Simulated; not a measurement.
A nudged elastic band was laid between two geometries of CH$_{4}$O$_{2}$SSi (9 atoms, charge 0, multiplicity 1).

Level of theory: RKS PBE-D4/6-31G.

* movable images: 7
* climbing image: yes
* spring: 5.0 eV/Å²
* optimiser: quadratic models (default)
* start path: IDPP
* force threshold: 0.05 eV/Å
* iteration limit: 60
* end points: relaxed

First end point:

```xyz
9
Properties=species:S:1:pos:R:3
O -1.957 1.331 0.309
C -0.755 0.703 0.463
S 0.244 0.865 1.845
O -0.489 -0.045 -0.617
Si 1.041 -1.013 -0.727
H -2.134 1.877 1.117
H 2.227 -0.086 -0.697
H 0.845 -1.637 -2.082
H 1.067 -2.041 0.372
```

Last end point:

```xyz
9
Properties=species:S:1:pos:R:3
O -0.063 0.751 1.282
C -1.034 0.758 0.288
S -2.478 1.635 0.382
O -0.664 -0.021 -0.739
Si 0.899 -0.947 -0.778
H -0.351 1.330 2.032
H 2.059 0.014 -0.721
H 0.797 -1.624 -2.117
H 0.924 -1.942 0.354
```

Task: What changes between the two ends?

Result: No bond is made or broken. The dihedral S3–C2–O4–Si5 goes from 0 to -180°.

Task: Give the energies along the band, and the barrier.

Result: It converged. The highest image is number 4 of 0 to 8, 0.35 eV above the first end and 0.25 eV above the last; the last end lies 0.10 eV above the first. A vibrational analysis at the climbing image gives one clearly imaginary mode, 92i cm⁻¹: a first-order saddle point. Limits of this set-up: no polarisation functions.

```
image  path coordinate (Å)  energy (eV)  dihedral S3–C2–O4–Si5 (°)
    0                 0.00         0.00                          0
    1                 0.96         0.07                         -4
    2                 1.92         0.11                         -1
    3                 2.88         0.22                        -44
    4                 3.83         0.35                        -94
    5                 4.51         0.29                       -129
    6                 5.19         0.19                       -158
    7                 5.87         0.13                       -172
    8                 6.54         0.10                       -180
```

Task: What is the geometry of the highest image?

Result: 
```xyz
9
Properties=species:S:1:pos:R:3
O -0.644 1.866 0.433
C -0.934 0.534 0.638
S -1.689 -0.058 2.042
O -0.574 -0.198 -0.425
Si 0.950 -0.987 -0.886
H -0.974 2.382 1.214
H 1.966 0.058 -1.285
H 0.554 -1.852 -2.047
H 1.433 -1.791 0.298
```

Task: What are the harmonic wavenumbers there?

Result: 92i, 54, 114, 361, 473, 562, 607, 614, 627, 659, 828, 862, 879, 891, 1143, 1190, 1398, 2122, 2154, 2197, 3483 cm⁻¹.

Time of the run: 4.5 min on 1 thread of Arm Neoverse V1 (shared host), peak memory 0.11 GiB.
